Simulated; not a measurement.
Hf+, 71 electrons, occupied as [Xe] 4f14 5d1 6s2.

All-electron calculation, scalar-relativistic Kohn-Sham, PBEsol, spin-unpolarised, spherical densities, finite nucleus; Fermi nuclear charge, rms radius 5.347 fm. Program: a radial shooting solver on a logarithmic mesh with Libxc functionals.

Energy parts (Ry):
part                       energy
total                 -30142.7361
kinetic                33013.3328
electron-nucleus      -74313.5318
Hartree                11762.8919
exchange-correlation    -605.4290

Orbitals (lengths in bohr, moments of r in powers of bohr; <r^-3> diverges for s and p1/2):
\begin{tabular}{lrrr}
orbital & occ. & eigenvalue (Ry) & <r^-3> \\ \hline
1s & 2 & -4795.786 & - \\
2s & 2 & -820.8159 & - \\
2p & 6 & -721.0732 & 17770 \\
3s & 2 & -187.5377 & - \\
3p & 6 & -157.7275 & 3920 \\
3d & 10 & -122.3784 & 509.8 \\
4s & 2 & -38.30463 & - \\
4p & 6 & -28.52075 & 900.0 \\
4d & 10 & -15.86581 & 99.23 \\
5s & 2 & -5.61196 & - \\
5p & 6 & -3.29047 & 120.5 \\
4f & 14 & -1.92615 & 15.57 \\
6s & 2 & -0.87410 & - \\
5d & 1 & -0.78880 & 5.359 \\
6p & 0 & -0.50755 & 11.19 \\
\end{tabular}

The highest occupied level is 5d at -10.732 eV. The density falls to 0.001 e/bohr^3 at r = 4.57 bohr. The electron density at the nucleus is 1.28e+06 e/bohr^3 (large components only).

Run time: the calculation behind this took 0.17 s of wall time on one thread (processor not recorded).
